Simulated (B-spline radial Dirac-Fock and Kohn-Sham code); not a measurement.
## Dipole and non-dipole photoemission parameters of No 5s

System: neutral nobelium, 1s2 2s2 2p6 3s2 3p6 3d10 4s2 4p6 4d10 4f14 5s2 5p6 5d10 5f14 6s2 6p6 7s2; threshold 482.1 eV (orbital energy of the model). Method: Dirac-Hartree-Slater photoionisation with a Latter tail; cross sections with all multipoles, angular parameters from the dipole term and its interference with E2. Computed with an atomic code on a B-spline grid.

For linearly polarised light dσ/dΩ = σ/(4π) [1 + β P₂(cos θ) + (δ + γ cos²θ) sin θ cos φ], with θ from the polarisation vector and φ the angle between the beam and the projection of the electron momentum on the plane normal to the polarisation.

| hν (eV) | σ (kb) | β | γ |
| --- | --- | --- | --- |
| 615 | 31.6 | 0.103 | 0.101 |
| 628 | 30.9 | 0.143 | 0.123 |
| 800 | 23.7 | 0.545 | 0.359 |
| 1253.6 | 14.0 | 1.032 | 0.681 |
| 1280 | 13.7 | 1.048 | 0.692 |
| 1410 | 12.0 | 1.114 | 0.733 |
| 1550 | 10.6 | 1.171 | 0.764 |
| 1780 | 8.80 | 1.248 | 0.797 |
| 1880 | 8.18 | 1.276 | 0.808 |
| 1960 | 7.74 | 1.297 | 0.814 |
| 2210 | 6.56 | 1.353 | 0.828 |
| 3290 | 3.55 | 1.483 | 0.782 |
| 4190 | 2.43 | 1.541 | 0.697 |
| 6000 | 1.36 | 1.614 | 0.505 |
| 6460 | ? | ? | ? |
| 7680 | 0.895 | 1.653 | 0.334 |
| 12000 | 0.408 | 1.707 | 0.013 |
| 14100 | 0.304 | 1.723 | -0.085 |
| 15000 | 0.271 | 1.728 | -0.118 |

Question: Give the values at 6460 eV.

Answer: σ = 1.20 kb, β = 1.627, γ = 0.456.
